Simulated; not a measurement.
Compare A (`C=C1CB1C`) with its isomer B (`BC=C1CC1`).

Computed with an electronic-structure code on PBE0-D4/def2-TZVP structures; ΔE is electronic, products minus reactants. CCSD(T)/CBS adds triple-zeta CCSD(T) − MP2 to the extrapolated MP2 energy (def2 sets, frozen cores). Functionals use def2-TZVPP. B3LYP here is the variant with VWN-RPA as its local correlation; programs differ in this.

**Question.** Which isomer does CCSD(T)/CBS put lower? Give the gap. (Estimate.)

**Answer.** Computed: A, by 30.5 kJ/mol.

**Question.** Give E(B) − E(A) in kJ/mol with ωB97M-V, r2SCAN-D4, PBE0-D4, B3LYP, CCSD(T)/def2-TZVPP, B2PLYP, B3LYP-D4. (An estimate is asked.)

**Answer.** The program gave: ωB97M-V 30.7, r2SCAN-D4 35.8, PBE0-D4 32.7, B3LYP 32.5, CCSD(T)/def2-TZVPP 28.2, B2PLYP 30.0, B3LYP-D4 31.1. None reverses the order clearly.

Largest T1 diagnostic: 0.011.

In def2-TZVPP, CCSD(T) changes the Hartree–Fock value by +14.5 kJ/mol (the triples alone add +1.4 kJ/mol) and MP2 changes it by +12.5 kJ/mol. From PBE to PBE0 (25 % exact exchange), in def2-TZVPP and without D4, E(B) − E(A) moves by −4.6 kJ/mol.

Wall-clock times of runs on species here (12 atoms): PBE0-D4/def2-TZVPP single point (2 runs), 1.9 to 2.5 s each; PBE0-D4/def2-TZVP vibrational analysis, 2.4 min. They ran on 4 threads of Arm Neoverse V1 or Arm Neoverse V2. The hosts were shared, and the program was a development build.
